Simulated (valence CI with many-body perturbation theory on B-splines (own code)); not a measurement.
Level structure of Lr52+

Method: valence CI with perturbative core correlation (CI+MBPT): five valence electrons over a frozen Dirac-Fock core [Kr] 4d10, a basis of 7 s, 7 p, 7 d, 7 f, 4 g, 2 h functions for each j, with the one-electron correlation potential Σ1 (screened to all orders), the two-electron term Σ2, the three-electron term Σ3, Breit, model QED; selected single and double excitations, second order for the rest (own B-spline code, finite nucleus).

No measured spectrum was set against this ion. As an estimate, large intervals hold to a few tenths of a per cent, small ones and those within an open d or f shell to about a per cent. Among the levels kept, up to 500 cm⁻¹ of a level comes from second order outside the variational space, and about a tenth of that is noise between levels of different J, which matters for small intervals. Only levels of the ground parity were solved; by the run's estimate the other parity begins above the list, which can be wrong where configurations are misplaced.

Levels 46 to 50 of 50, with energies above the lowest level, (4f5/2^5) J=5/2. "Leading %" is the weight of the configuration and term that name the level; weights of strongly mixed levels are sums over their largest components and can fall short. In the jj column 3d3/2^4 stands for four electrons in 3d with j = 3/2. Lifetimes count E1, E2, E3, M1 and M2 decay at the calculated energies, and are blank where another channel may lead or the interval is too uncertain; long ones can be off by a factor of two.

```tsv
No.	Configuration	Term	J	E (eV)	Leading %	Second component	Lifetime	Leading jj
46	4f5	2H°	11/2	64.769	37	25 % 4f5 4H°		4f5/2^3 4f7/2^2 (95 %)
47	4f5	2G°	9/2	64.954	26	22 % 4f5 4F°	25.1 μs	4f5/2^3 4f7/2^2 (90 %)
48	4f5	2D°	5/2	65.277	36	28 % 4f5 4F°	13.7 μs	4f5/2^3 4f7/2^2 (96 %)
49	4f5	4G°	7/2	65.344	27	24 % 4f5 2F°	5.71 μs	4f5/2^3 4f7/2^2 (91 %)
50	4f5	2I°	13/2	65.625	30	24 % 4f5 2K°	11.7 μs	4f5/2^3 4f7/2^2 (95 %)
```

The calculation behind this took 8.1 min of wall time on one thread of Arm Neoverse V1. The host was shared, so the time is rough.
